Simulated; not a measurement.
`C[SiH2]S[SiH2]F` → `[CH2]` (triplet) + `F[SiH2]S[SiH3]` at 600 K and 1 bar (formal loss of a carbene).

Isolated molecules relaxed with PBE0-D4/def2-TZVP; ΔE leaves out vibrations. CBS: MP2 limit from def2 TZ/QZ plus the TZ coupled-cluster correction, frozen cores. This one scheme is used for every species. Triplets are unrestricted, without spin–orbit coupling. Each species was taken in one conformer, which may not be the lowest.

```tsv
species	CCSD(T)/CBS energy (Eh)	H − E (kJ/mol)	S (J/(mol·K))
`C[SiH2]S[SiH2]F`	-1118.12196	275.1	499.1
`[CH2]` (triplet)	-39.09499	66.5	220.8
`F[SiH2]S[SiH3]`	-1078.84190	184.3	442.7
```

H − E and S are ideal-gas, rigid-rotor, harmonic terms from PBE0-D4/def2-TZVP, for one conformer and one mirror image of each species, with the whole ground term of open shells counted as degenerate. 1 Eh = 2625.50 kJ/mol, R = 8.31446 J/(mol·K).

**Question.** By hand: ΔE, ΔH, ΔS and ΔG.

**Answer.** ΔE = (-39.09499) + (-1078.84190) − (-1118.12196) = 0.18507 Eh = 485.9 kJ/mol. Δ(H − E) = 66.5 + 184.3 − 275.1 = -24.3, so ΔH = 461.6 kJ/mol. ΔS = 220.8 + 442.7 − 499.1 = 164.4 J/(mol·K). ΔG = 461.6 − 600 × (164.4)/1000 = 363.0 kJ/mol.

**Question.** By hand: the equilibrium constant, and the temperature at which ΔG would vanish if ΔH and ΔS stayed fixed.

**Answer.** log₁₀ K = −ΔG/(RT ln 10) = -31.6. ΔG = 0 at ΔH/ΔS = 2808 K, far beyond where these terms or the molecules hold.

The number of gas molecules changes by +1, which sets the sign of ΔS. A doubt of 5 kJ/mol in ΔE shifts log₁₀ K by 0.4 here. Other conformers and mirror images would add mixing entropy, several J/(mol·K) or more a flexible species. Modes under 60 cm⁻¹, often nearly free rotors, make the harmonic entropy too high. A triplet takes part, so the spin changes. These are equilibria of isolated gas molecules and say nothing of rates. Largest T1 diagnostic: 0.012 (customary marks: 0.02 for closed shells, 0.045 for open ones).

Wall-clock times of runs on species here (3 to 12 atoms): PBE0-D4/def2-TZVP relaxation (3 runs), 2.4 s to 2 min each; PBE0-D4/def2-TZVP vibrational analysis (3 runs), 1.9 s to 8.5 min each. They ran on 2 to 4 threads of AMD EPYC 7R13 (where recorded). Some hosts were shared, so the times are rough. The program was a development build.
